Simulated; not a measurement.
Values are calculated unless marked as measured or tabulated.
Spin polarisation of the 6d4 shell in Bh3+. Start: [Rn] 5f14 6d(up 2, down 2); electrons of 6d are moved from spin down to spin up, other shells keep equal spins. Code: a radial shooting solver on a logarithmic mesh with Libxc functionals. Model: scalar-relativistic Kohn-Sham, r2SCAN, spin-polarised, spherical densities, finite nucleus; meta-GGA in the generalised Kohn-Sham scheme; Fermi nuclear charge, rms radius of each element as measured or else 0.836 A^(1/3) + 0.57 fm.

moment (Bohr magnetons),E - E(0) (eV),e(6d up) (eV),e(6d down) (eV),5f down minus up (eV),6p down minus up (eV),6s down minus up (eV)
0,0.000,-30.735,-30.735,0.000,0.000,0.000
1,-0.236,-31.181,-30.237,0.134,0.663,0.275
2,-0.947,-31.579,-29.674,0.270,1.324,0.548
3,-2.148,-31.933,-29.018,0.408,1.980,0.818
4,-3.893,-32.248,-28.083,0.553,2.631,1.082

At moment 4 the spin-polarisation energy is -3.893 eV and the 6d exchange splitting 4.165 eV, that is 1.041 eV per Bohr magneton; E = -I m^2/4 would give I = 0.973 eV.

Run times: 5 timed runs behind this took 0.23 s of wall time each, on one thread (processor not recorded).
